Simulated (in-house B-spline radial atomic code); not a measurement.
Inner levels of uranium as electrons are removed. A shift is the extra binding of the orbital against the neutral atom ([Rn] 5f3 6d1 7s2). Computed with an all-electron radial atomic-structure program (B-spline basis): non-relativistic Hartree-Fock, average of the configuration, point nuclei.

This level leaves out relativity, spin-orbit splitting included, which matters for heavy ions.

| ion | configuration | shift of 2p (eV) | shift of 5d (eV) | shift of 3s (eV) | radius of 2p (bohr) | radius of 5d (bohr) | radius of 3s (bohr) | Σ<r²> (bohr²) |
| --- | --- | --- | --- | --- | --- | --- | --- | --- |
| U | [Rn] 5f3 6d1 7s2 | 0 | 0 | 0 | 0.058044 | 0.88131 | 0.17106 | 123.75 |
| U+ | [Rn] 5f3 7s2 | 7.9323 | 7.8623 | 7.914 | 0.058044 | 0.88151 | 0.17106 | 97.547 |
| U2+ | [Rn] 5f4 | 5.9503 | 6.5204 | 5.5693 | 0.058043 | 0.88542 | 0.17106 | 60.239 |
| U3+ | [Rn] 5f3 | 21.716 | 21.54 | 21.66 | 0.058044 | 0.88123 | 0.17106 | 54.89 |
| U4+ | [Rn] 5f2 | 39.223 | 37.937 | 39.535 | 0.058044 | 0.87625 | 0.17106 | 50.503 |
| U5+ | [Rn] 5f1 | 58.253 | 55.483 | 58.968 | 0.058045 | 0.87068 | 0.17106 | 46.769 |
| U6+ | [Xe] 4f14 5d10 6s2 6p6 | 78.672 | 74.034 | 79.816 | 0.058045 | 0.86465 | 0.17106 | 43.516 |
| U7+ | [Xe] 4f14 5d10 6s2 6p5 | 94.815 | 89.302 | 95.821 | 0.058045 | 0.86253 | 0.17106 | 39.559 |
| U8+ | [Xe] 4f14 5d10 6s2 6p4 | 111.58 | 105.06 | 112.43 | 0.058045 | 0.86024 | 0.17105 | 35.874 |
| U9+ | [Xe] 4f14 5d10 6s2 6p3 | 128.95 | 121.3 | 129.61 | 0.058045 | 0.85778 | 0.17105 | 32.426 |
| U10+ | [Xe] 4f14 5d10 6s2 6p2 | 146.91 | 137.98 | 147.36 | 0.058045 | 0.85518 | 0.17105 | 29.188 |
| U11+ | [Xe] 4f14 5d10 6s2 6p1 | 165.44 | 155.11 | 165.66 | 0.058044 | 0.85243 | 0.17105 | 26.136 |
| U12+ | [Xe] 4f14 5d10 6s2 | 184.54 | 172.65 | 184.49 | 0.058044 | 0.84957 | 0.17104 | 23.253 |
| U13+ | [Xe] 4f14 5d10 6s1 | 204.88 | 191.29 | 204.5 | 0.058044 | 0.84617 | 0.17105 | 20.76 |
| U14+ | [Xe] 4f14 5d10 | 225.75 | 210.32 | 225.01 | 0.058044 | 0.84269 | 0.17105 | 18.388 |
| U15+ | [Xe] 4f14 5d9 | 258.13 | 236.45 | 256.55 | 0.058043 | 0.83295 | 0.17104 | 17.347 |
| U16+ | [Xe] 4f14 5d8 | 291.32 | 263.04 | 288.82 | 0.058042 | 0.82394 | 0.17102 | 16.35 |
| U17+ | [Xe] 4f14 5d7 | 325.31 | 290.07 | 321.81 | 0.058041 | 0.81525 | 0.17101 | 15.394 |
| U18+ | [Xe] 4f14 5d6 | 360.09 | 317.54 | 355.52 | 0.05804 | 0.80685 | 0.17099 | 14.477 |
| U19+ | [Xe] 4f14 5d5 | 395.65 | 345.44 | 389.92 | 0.058039 | 0.79872 | 0.17098 | 13.595 |
| U20+ | [Xe] 4f14 5d4 | 431.99 | 373.76 | 425.02 | 0.058037 | 0.79084 | 0.17096 | 12.746 |
| U21+ | [Xe] 4f14 5d3 | 469.1 | 402.49 | 460.8 | 0.058036 | 0.7832 | 0.17094 | 11.929 |
| U22+ | [Xe] 4f14 5d2 | 506.97 | 431.64 | 497.26 | 0.058035 | 0.77577 | 0.17092 | 11.14 |
| U23+ | [Xe] 4f14 5d1 | 545.6 | 461.18 | 534.38 | 0.058033 | 0.76855 | 0.1709 | 10.379 |

Time and hardware: 24 timed runs behind this took 0.07 to 0.16 s of wall time each (median 0.12 s), on one thread (processor not recorded).
